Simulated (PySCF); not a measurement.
Electron correlation in Hs(73+) (hassium, charge +73)

Starting occupation: [Ar] 3d10 4s2 4p5, 4p1/2 with m_j = -1/2, +1/2, 4p3/2 with m_j = -1/2, +1/2, +3/2. Calculation: PySCF 2.14, in an uncontracted even-tempered set (15 s from 16 bohr⁻², ratio 2.8; 14 p from 20 bohr⁻², ratio 2.8; 9 d from 36 bohr⁻², ratio 2.8; 4 f from 85 bohr⁻², ratio 3); X2C-1e with screened-nucleus spin-orbit coupling, Gaussian nucleus. Frozen: [Ne]; 25 electrons correlated; the 70 highest virtual spinors left out.

MP2 pair energies summed by pair of shells (mhartree):

| pair | energy | share (%) |
| --- | --- | --- |
| 3d3/2-3d5/2 | -186.38 | 16.8 |
| 3d5/2-3d5/2 | -132.65 | 12.0 |
| 4p1/2-4p3/2 | -58.91 | 5.3 |
| 3d3/2-3d3/2 | -57.85 | 5.2 |
| 3d5/2-3p3/2 | -57.44 | 5.2 |
| 3d5/2-4p3/2 | -56.40 | 5.1 |
| 3d5/2-4p1/2 | -51.71 | 4.7 |
| 4p3/2-4p3/2 | -47.15 | 4.3 |
| 3d3/2-3p3/2 | -40.14 | 3.6 |
| 3d3/2-4p3/2 | -35.67 | 3.2 |
| 3d3/2-4p1/2 | -32.68 | 3.0 |
| 3d5/2-4s1/2 | -29.36 | 2.7 |
| 4p3/2-4s1/2 | -26.09 | 2.4 |
| 3d5/2-3p1/2 | -23.16 | 2.1 |
| 3d5/2-3s1/2 | -22.82 | 2.1 |
| 3p3/2-3p3/2 | -22.36 | 2.0 |
| 3p1/2-3p3/2 | -21.25 | 1.9 |
| 4p1/2-4p1/2 | -20.15 | 1.8 |
| 3d3/2-4s1/2 | -18.47 | 1.7 |
| 3p3/2-4p1/2 | -17.93 | 1.6 |
| 3p3/2-4p3/2 | -17.77 | 1.6 |
| 3d3/2-3s1/2 | -16.07 | 1.5 |
| 3p3/2-4s1/2 | -15.84 | 1.4 |
| 3d3/2-3p1/2 | -15.81 | 1.4 |
| 4p1/2-4s1/2 | -15.12 | 1.4 |
| 3p3/2-3s1/2 | -11.92 | 1.1 |
| 4s1/2-4s1/2 | -8.75 | 0.8 |
| 3p1/2-3s1/2 | -7.27 | 0.7 |
| 3p1/2-4p3/2 | -6.20 | 0.6 |
| 3p1/2-3p1/2 | -5.86 | 0.5 |

Total MP2 correlation energy: -1106.2 mhartree.

At this charge the one-electron X2C treatment keeps the bare 1/r₁₂, with no two-electron picture change or Breit term. The effect here is smaller than on the frozen 1s shell.

Time and hardware: the PySCF run behind this took 9.4 s on one thread of Arm Neoverse V1. The host was shared with other jobs, which can slow a run. Work shared with other runs, such as the integrals, isn't counted.
